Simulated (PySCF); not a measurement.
SiHMe2(OAc), C₄H₁₀O₂Si.
Geometry (PBE0-D3(BJ)/def2-SVP, Å), atoms numbered from 1 in this order:
```
atom  x, y, z in Å
Si1    0.7311    0.6645    0.4238
H2     0.8575    0.6670    1.9096
C3     2.4055    0.4931   -0.3808
H4     2.3103    0.4416   -1.4764
H5     2.9148   -0.4202   -0.0376
H6     3.0453    1.3547   -0.1331
C7    -0.2135    2.1462   -0.1978
H8     0.3194    3.0766    0.0548
H9    -1.2109    2.1754    0.2638
H10   -0.3309    2.1056   -1.2920
O11   -0.0714   -0.7934   -0.0349
C12   -1.2959   -1.0648    0.4278
C13   -1.8093   -2.3895   -0.0530
O14   -1.9035   -0.3084    1.1441
H15   -2.7716   -2.6129    0.4204
H16   -1.0765   -3.1785    0.1680
H17   -1.9290   -2.3575   -1.1464
```

The computed photoelectron lines, unassigned: C 1s: 290.29 (area 2), 291.21 (area 1), 294.55 (area 1) eV; O 1s: 537.51 (area 1), 538.54 (area 1) eV; Si 1s: 1846.97 eV; Si 2p3/2: 107.07 eV.

Computed, not measured: PySCF, delta-SCF UKS SCAN, pcX-2 on the ionised atom, pcseg-1 elsewhere, spin-free X2C. Geometry: PBE0-D3(BJ)/def2-SVP, one conformer, isolated molecule.

Q: Assign the C 1s lines to atoms.

A: 290.29 eV: C3/C7 (carbon bonded to Si and 3 H); 291.21 eV: C13 (carbon bonded to C and 3 H); 294.55 eV: C12 (carbon bonded to C and 2 O). Lowest listed C 1s: C3/C7, bonded to 3 H and Si. Highest, 4.26 eV above it: C12, bonded to 2 O and C.

Q: Which oxygen gives which O 1s line?

A: 537.51 eV: O14 (oxygen bonded to C); 538.54 eV: O11 (oxygen bonded to C and Si). Lowest listed O 1s: O14, bonded to C. Highest, 1.03 eV above it: O11, bonded to C and Si.

Bonded neighbours of each site: Si1: O, 2 C and H; C3/C7: 3 H and Si; O11: C and Si; C12: 2 O and C; C13: C and 3 H; O14: C.

Q: What is the longest wavelength that can ionise O 1s of O11 vertically?

A: λ = hc/E = 12398.42 eV Å / 538.54 eV = 23.022 Å.

One atom of each set of topologically equivalent atoms was ionised and stands for the set; in this conformer not all members are related by symmetry, and their own values weren't computed. The 2p values aren't plain energy differences: one relaxed spin-free 2p hole is combined with a matrix within the shell (ground-state 2p orbital-energy differences and spin–orbit coupling). 2p3/2, the mean of its two sublevels, lies a third of the splitting below the shell's mean and 2p1/2 two thirds above it; the statistical areas are 2:1. 2p1/2 minus 2p3/2 (ligand field included): Si 0.63 eV.

The PySCF run behind this (17 atoms in its input) took 1.7 min (wall time) on one thread of AMD EPYC, with a peak memory of 0.72 GiB. The host was shared with other jobs, which can slow a run.
